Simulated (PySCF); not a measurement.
C4H7BF2, SMILES FB(C)/C=C(\F)C. Atoms are numbered in the order given.

```xyz
14

C      2.6094    -0.8433     0.6552
B      1.3231    -0.1082     0.1295
F      1.5119     1.0163    -0.5747
C     -0.1184    -0.6168     0.3841
C     -1.2630    -0.0428    -0.0313
C     -2.6627    -0.5038     0.1958
F     -1.2375     1.0906    -0.7460
H      3.2040    -0.1566     1.2843
H      2.4038    -1.7559     1.2336
H      3.2620    -1.1093    -0.1959
H     -0.2558    -1.5372     0.9595
H     -2.6900    -1.4321     0.7798
H     -3.2341     0.2768     0.7255
H     -3.1661    -0.6672    -0.7718
```

Geometry optimised at B3LYP-D3(BJ)/def2-SVP. The structure was generated by enumeration; whether it is a known compound was not checked. The values are those of a single conformer.

All values below come from r2SCAN/def2-TZVP in PySCF.

ESP charges are fitted to the potential on shells at 1.4 to 2.0 van der Waals radii. Atomic charges (e):

| atom | meta-Löwdin | ESP fit | IAO | Löwdin | Mulliken |
|---|---|---|---|---|---|
| C1 | -0.49 | -0.80 | -0.62 | -0.26 | -0.42 |
| B2 | 0.43 | 0.82 | 0.52 | -0.67 | 0.41 |
| F3 | -0.30 | -0.33 | -0.32 | 0.32 | -0.28 |
| C4 | -0.34 | -0.81 | -0.41 | -0.11 | -0.37 |
| C5 | 0.37 | 0.60 | 0.38 | -0.27 | 0.31 |
| C6 | -0.37 | -0.69 | -0.45 | -0.26 | -0.33 |
| F7 | -0.25 | -0.19 | -0.25 | 0.22 | -0.18 |
| H8 | 0.14 | 0.18 | 0.17 | 0.15 | 0.13 |
| H9 | 0.12 | 0.18 | 0.15 | 0.14 | 0.11 |
| H10 | 0.14 | 0.18 | 0.17 | 0.15 | 0.13 |
| H11 | 0.13 | 0.23 | 0.16 | 0.17 | 0.11 |
| H12 | 0.14 | 0.20 | 0.16 | 0.14 | 0.12 |
| H13 | 0.14 | 0.20 | 0.17 | 0.14 | 0.13 |
| H14 | 0.14 | 0.20 | 0.17 | 0.14 | 0.13 |

Computed Mayer and Wiberg (Löwdin basis) orders of the bonds:
```
bond    Mayer  Wiberg
------  -----  ------
C1–B2    1.03    1.32
B2–F3    1.16    2.02
B2–C4    1.05    1.24
C4–C5    1.74    1.85
C5–C6    0.99    1.28
C5–F7    1.05    1.72
C1–H8    0.94    0.85
C1–H9    0.96    0.87
C1–H10   0.94    0.85
C4–H11   0.93    0.78
C6–H12   0.98    0.89
C6–H13   0.95    0.88
C6–H14   0.95    0.88
```
